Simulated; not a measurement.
# Four-centre ligand exchange

Start structure (SiH$_{4}$SF$_{2}$, closed shell), relaxed at PBE0-D4/def2-TZVP:

| atom | x (Å) | y (Å) | z (Å) |
| --- | --- | --- | --- |
| Si1 | -0.8343 | 0.5159 | -0.7918 |
| H2 | -1.1259 | -0.9224 | -0.9137 |
| F3 | -1.6461 | 1.2663 | -1.9357 |
| F4 | 0.7052 | 0.7743 | -1.0968 |
| H5 | -1.1944 | 1.1439 | 0.4906 |
| H6 | 1.6314 | -1.6338 | 0.7385 |
| S7 | 0.8571 | -1.1268 | 1.7102 |
| H8 | 1.6069 | -0.0174 | 1.7987 |

The step: SiH₂F₂ ([F][SiH2][F]) + H₂S → SiH₂SF₂ ([F][SiH]([F])[SH]) + H₂; bonds formed: Si1–S7, H2–H6; bonds broken: Si1–H2, H6–S7. Basis: def2-TZVPP and def2-QZVPP; cores frozen in the correlated methods. Extrapolation: Hartree–Fock as exp(−7.88 √X), correlation as X^−2.97. Energies below are by CCSD(T) at an estimated basis limit (MP2 extrapolated from triple and quadruple zeta, plus CCSD(T) − MP2 in triple zeta).

**Question.** What are the electronic barrier and the energy of the step, from the start structure to the end structure? (To be estimated.)

**Answer.** By the calculation: Barrier 2.074 eV; step energy -0.373 eV (downhill); reverse barrier, their difference, 2.447 eV. Barrier and step energy count from the start structure, the reverse barrier from the end structure.

The saddle point: One imaginary mode of 994i cm⁻¹.
```
  pair  start (Å)  saddle (Å)  end (Å)
Si1–S7       3.44        2.40     2.10
 H2–H6       3.29        0.96     0.75
Si1–H2       1.47        1.69     3.52
 H6–S7       1.34        1.75     3.93
```

Zero-point energy (harmonic, PBE0-D4): ZPE is 1.079 eV at the start and 1.044 eV at the saddle, so the barrier goes from 2.074 to 2.039 eV.

T1 diagnostic: at most 0.013.

Labels in which every atom is bracketed show which atoms are joined, not bond orders.

For scale, one of the runs: CCSD(T)/def2-TZVPP, 202 basis functions, launched by `dft run in.yaml --threads 4 --pin off --events-out ev --progress --plain --max-ram 9574MiB`. Hardware: 4 CPU threads of an Arm Neoverse V1, shared host. Wall time 45 s; peak host memory 2.5 GiB.
